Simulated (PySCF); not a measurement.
A species of formula C6H13NSi has this rotational fingerprint, computed with PBE0/pcSseg-1 in PySCF (dipole) on a GFN2-xTB geometry, gas phase:

```
Rotational constants : A = 2442, B = 1136, C = 974.9 MHz
Dipole components    : |μa| = 1.06 D, |μb| = 0.85 D, |μc| = 0.14 D
Inertial defect      : -133.50 u·Å²
κ                    : -0.78
```

Task: Which candidate fits, each taken in the one conformer that was computed?
A. `[CH2:1]1[CH2:2][SiH2:3][N:4]([CH:5]2[CH2:6][CH2:7]2)[CH2:8]1` with Si3–N4–C5–C6 -6°, C8–C1–C2–Si3 35°, C1–C2–Si3–N4 -16°, C2–Si3–N4–C5 -168°, N4–C5–C6–C7 111°
B. `[CH:1]#[C:2][C@H:3]([CH3:4])[SiH2:5][NH:6][CH2:7][CH3:8]` with C2–C3–Si5–N6 -55°, C3–Si5–N6–C7 -179°, Si5–N6–C7–C8 -83°
C. `[CH2:1]=[CH:2][C@H:3]([CH3:4])[N:5]([SiH3:6])[CH:7]=[CH2:8]` with C1–C2–C3–C4 -8°, C2–C3–N5–Si6 -127°, C3–N5–C7–C8 169°

Result: C. It is C=C[C@H](C)N([SiH3])C=C, an asymmetric top, point group C1. The candidates at the same level (rigid rotor, commonest isotopes):

| SMILES | A (MHz) | B (MHz) | C (MHz) | μa (D) | μb (D) | μc (D) | Δ (u·Å²) | point group | rotor |
| --- | --- | --- | --- | --- | --- | --- | --- | --- | --- |
| C1C[SiH2]N(C2CC2)C1 | 3452 | 1248 | 1022 | 0.10 | 0.71 | 0.16 | -56.90 | C1 | asymmetric top |
| C=C[C@H](C)N([SiH3])C=C | 2442 | 1136 | 974.9 | 1.06 | 0.85 | 0.14 | -133.50 | C1 | asymmetric top |
| C#C[C@H](C)[SiH2]NCC | 2766 | 918.4 | 757.6 | 0.58 | 0.18 | 0.01 | -65.95 | C1 | asymmetric top |

`C1C[SiH2]N(C2CC2)C1` has A 41 % too high; `C#C[C@H](C)[SiH2]NCC` has C 22 % too low. No structure here is proved a minimum.

Cost: 3 timed runs behind this (PBE0/pcSseg-1 NMR shielding; inputs of 21 atoms) needed 40 to 84 s of wall time each, on one thread of various Arm Neoverse and Intel Xeon processors. The hosts were shared with other jobs, which can slow a run.
